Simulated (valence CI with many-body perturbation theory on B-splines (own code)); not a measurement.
**Cn8+: electric-dipole lines**

Computed by valence CI with perturbative core correlation (CI+MBPT): four valence electrons over a frozen Dirac-Fock core [Rn] 5f14, a basis of 7 s, 7 p, 8 d, 6 f, 4 g, 1 h functions for each j, with the one-electron correlation potential Σ1 (screened to all orders), the two-electron term Σ2, the three-electron term Σ3, Breit, model QED; selected single and double excitations, second order for the rest, scaled by the run's own slope (own B-spline code, finite nucleus).

No measured spectrum was set against this ion. As an estimate, terms of the open shell hold to 2 to 4 % of their energy, and close levels can change places; different configurations can be misplaced against each other by 1,000 to 8,000 cm⁻¹. The list stops below the first excitations out of the core. The start configuration was taken from a lighter ion of the sequence.

Lines 251 to 300 of 503 in falling wavelength, among levels below 305460 cm⁻¹, chosen from the strongest by gf and those to the six lowest levels. Wavelengths and rates use the calculated energies, so an error of 2000 cm⁻¹ moves a line at 77.45 nm by 1.5 % and its rate by three times that or more. Electric multipoles are in the length gauge, E1 and E2 with the static RPA response of the core. Weak lines are less certain than strong ones. Lines between different terms over intervals too small for the method are left out, as are lines whose strength nearly cancels. The highest levels of a list are the least certain.

Levels are named by their leading jj configuration (3d3/2^4 stands for four electrons in 3d with j = 3/2), which in mixed levels can hold well under half, so a name can repeat and another be missing. Letters in brackets count levels of one name in rising energy.

| λ vac (nm) | Upper | Lower | A (s⁻¹) | log gf | Branch % |
| --- | --- | --- | --- | --- | --- |
| 77.45 | (6d3/2 6d5/2^2 7p1/2) J=4 | (6d3/2^2 6d5/2 7s) J=4 [b] | 8.92e+07 | -1.14 | 1.3 |
| 77.30 | (6d3/2^2 6d5/2 7p1/2) J=5 | (6d3/2 6d5/2^3) J=4 [b] | 1.86e+07 | -1.74 | 0.6 |
| 77.28 | (6d3/2^3 7p1/2) J=2 | (6d3/2^2 6d5/2^2) J=2 [c] | 3.79e+07 | -1.77 | 2.4 |
| 77.27 | (6d3/2 6d5/2^2 7p1/2) J=3 | (6d3/2^2 6d5/2 7s) J=4 [b] | 2.84e+07 | -1.75 | 0.3 |
| 77.22 | (6d3/2^2 6d5/2 7p1/2) J=4 [a] | (6d3/2 6d5/2^3) J=3 [c] | 1.49e+07 | -1.92 | 0.4 |
| 76.78 | (6d3/2 6d5/2^2 7p1/2) J=4 | (6d3/2^2 6d5/2 7s) J=3 [b] | 1.17e+08 | -1.03 | 1.7 |
| 76.61 | (6d3/2 6d5/2^2 7p1/2) J=3 | (6d3/2^2 6d5/2 7s) J=3 [b] | 8.49e+07 | -1.28 | 0.9 |
| 76.56 | (6d3/2^2 6d5/2 7p1/2) J=3 [c] | (6d3/2^2 6d5/2 7s) J=4 [a] | 3.02e+07 | -1.73 | 0.3 |
| 76.55 | (6d3/2^2 6d5/2 7p1/2) J=2 [c] | (6d3/2^2 6d5/2 7s) J=1 [a] | 2.38e+07 | -1.98 | 0.2 |
| 76.41 | (6d3/2^2 6d5/2 7p1/2) J=2 [a] | (6d3/2^3 7s) J=2 | 6.17e+07 | -1.57 | 1.3 |
| 76.34 | (6d3/2^2 6d5/2 7p1/2) J=3 [a] | (6d3/2^3 7s) J=2 | 2.85e+08 | -0.76 | 8.0 |
| 75.45 | (6d3/2^2 6d5/2 7p1/2) J=3 [b] | (6d3/2 6d5/2^3) J=2 [b] | 5.14e+06 | -2.51 | 0.0 |
| 75.03 | (6d3/2^2 6d5/2 7p1/2) J=2 [b] | (6d3/2 6d5/2^3) J=1 [b] | 7.48e+06 | -2.50 | 0.1 |
| 74.96 | (6d3/2 6d5/2^2 7p1/2) J=3 | (6d3/2^2 6d5/2 7s) J=2 [b] | 1.93e+06 | -2.94 | 0.0 |
| 74.80 | (6d3/2^2 6d5/2 7p1/2) J=2 [a] | (6d3/2 6d5/2^3) J=3 [b] | 1.91e+07 | -2.10 | 0.4 |
| 74.73 | (6d3/2^2 6d5/2 7p1/2) J=3 [a] | (6d3/2 6d5/2^3) J=3 [b] | 7.07e+06 | -2.38 | 0.2 |
| 74.55 | (6d3/2 6d5/2^2 7p1/2) J=5 | (6d3/2^2 6d5/2 7s) J=4 [b] | 1.33e+08 | -0.91 | 1.9 |
| 74.36 | (6d3/2 6d5/2^2 7p1/2) J=0 | (6d3/2^2 6d5/2 7s) J=1 [b] | 3.13e+07 | -2.59 | 0.4 |
| 74.18 | (6d3/2^2 6d5/2 7p1/2) J=3 [b] | (6d3/2 6d5/2^3) J=4 [b] | 7.12e+07 | -1.39 | 0.6 |
| 73.96 | (6d3/2^2 6d5/2 7p1/2) J=1 [a] | (6d3/2^3 7s) J=2 | 2.24e+07 | -2.26 | 0.5 |
| 73.89 | (6d3/2^2 6d5/2 7p1/2) J=2 [c] | (6d3/2^2 6d5/2 7s) J=2 [a] | 1.42e+07 | -2.24 | 0.1 |
| 73.80 | (6d3/2^2 6d5/2 7p1/2) J=3 [c] | (6d5/2^4) J=4 | 2.80e+06 | -2.80 | 0.0 |
| 73.42 | (6d3/2 6d5/2^2 7p1/2) J=4 | (6d3/2^2 6d5/2 7s) J=5 | 3.92e+07 | -1.54 | 0.6 |
| 73.38 | (6d3/2^2 6d5/2 7p1/2) J=2 [a] | (6d3/2 6d5/2^3) J=2 [a] | 5.15e+06 | -2.68 | 0.1 |
| 73.31 | (6d3/2^2 6d5/2 7p1/2) J=3 [a] | (6d3/2 6d5/2^3) J=2 [a] | 4.56e+06 | -2.59 | 0.1 |
| 73.30 | (6d3/2 6d5/2^2 7p1/2) J=3 | (6d5/2^4) J=2 | 2.39e+06 | -2.87 | 0.0 |
| 73.21 | (6d3/2^2 6d5/2 7p1/2) J=3 [b] | (6d3/2 6d5/2^3) J=3 [c] | 2.70e+07 | -1.82 | 0.2 |
| 73.00 | (6d3/2^2 6d5/2 7p1/2) J=2 [a] | (6d3/2^3 7s) J=1 | 2.30e+07 | -2.04 | 0.5 |
| 72.82 | (6d3/2^2 6d5/2 7p1/2) J=3 [c] | (6d3/2^2 6d5/2 7s) J=2 [a] | 1.73e+07 | -2.02 | 0.2 |
| 72.38 | (6d3/2^3 7p1/2) J=1 | (6d3/2^2 6d5/2^2) J=2 [c] | 1.68e+07 | -2.40 | 0.2 |
| 72.34 | (6d3/2^2 6d5/2 7p1/2) J=4 [b] | (6d3/2 6d5/2^3) J=4 [b] | 9.57e+06 | -2.17 | 0.1 |
| 71.72 | (6d3/2^2 6d5/2 7p1/2) J=1 [b] | (6d3/2^2 6d5/2^2) J=0 [b] | 8.48e+06 | -2.71 | 0.1 |
| 71.52 | (6d3/2 6d5/2^2 7p1/2) J=4 | (6d3/2^2 6d5/2 7s) J=4 [a] | 6.15e+07 | -1.37 | 0.9 |
| 71.42 | (6d3/2^2 6d5/2 7p1/2) J=4 [b] | (6d3/2 6d5/2^3) J=3 [c] | 7.91e+06 | -2.26 | 0.1 |
| 71.38 | (6d3/2 6d5/2^2 7p1/2) J=3 | (6d3/2^2 6d5/2 7s) J=4 [a] | 1.08e+08 | -1.24 | 1.1 |
| 71.24 | (6d3/2^2 6d5/2 7p1/2) J=1 [b] | (6d3/2 6d5/2^3) J=1 [b] | 6.54e+07 | -1.83 | 0.4 |
| 71.22 | (6d3/2^2 6d5/2 7p1/2) J=3 [c] | (6d3/2^2 6d5/2 7s) J=3 [a] | 1.29e+06 | -3.16 | 0.0 |
| 71.12 | (6d3/2^2 6d5/2 7p1/2) J=1 [a] | (6d3/2 6d5/2^3) J=2 [a] | 4.47e+07 | -1.99 | 1.0 |
| 70.86 | (6d3/2^3 7p1/2) J=2 | (6d3/2^2 6d5/2^2) J=2 [b] | 4.87e+07 | -1.74 | 3.1 |
| 70.81 | (6d3/2 6d5/2^2 7p1/2) J=5 | (6d3/2^2 6d5/2 7s) J=5 | 4.16e+07 | -1.46 | 0.6 |
| 70.77 | (6d3/2^2 6d5/2 7p1/2) J=1 [a] | (6d3/2^3 7s) J=1 | 6.94e+06 | -2.81 | 0.1 |
| 70.51 | (6d3/2^2 6d5/2 7p1/2) J=2 [b] | (6d3/2^3 7s) J=2 | 3.28e+07 | -1.91 | 0.3 |
| 70.44 | (6d3/2^2 6d5/2 7p1/2) J=4 [a] | (6d3/2 6d5/2^3) J=3 [b] | 3.91e+06 | -2.58 | 0.1 |
| 69.68 | (6d3/2^2 6d5/2 7p1/2) J=0 | (6d3/2^3 7s) J=1 | 7.77e+07 | -2.25 | 1.9 |
| 69.38 | (6d3/2^2 6d5/2 7p1/2) J=2 [a] | (6d3/2 6d5/2^3) J=1 [a] | 2.50e+07 | -2.05 | 0.5 |
| 69.14 | (6d3/2^2 6d5/2 7p1/2) J=2 [b] | (6d3/2 6d5/2^3) J=3 [b] | 1.13e+07 | -2.39 | 0.1 |
| 69.11 | (6d3/2 6d5/2^2 7p1/2) J=4 | (6d5/2^4) J=4 | 5.83e+05 | -3.43 | 0.0 |
| 69.04 | (6d3/2 6d5/2^2 7p1/2) J=5 | (6d3/2^2 6d5/2 7s) J=4 [a] | 3.10e+07 | -1.61 | 0.4 |
| 69.02 | (6d3/2^2 6d5/2 7p1/2) J=1 [a] | (6d3/2 6d5/2^3) J=0 | 2.78e+07 | -2.23 | 0.6 |
| 68.97 | (6d3/2 6d5/2^2 7p1/2) J=3 | (6d5/2^4) J=4 | 6.61e+06 | -2.48 | 0.1 |

The run behind this took 3.5 min on one thread of Intel Xeon at 2.3 GHz. The host was shared with other jobs, which can slow a run.
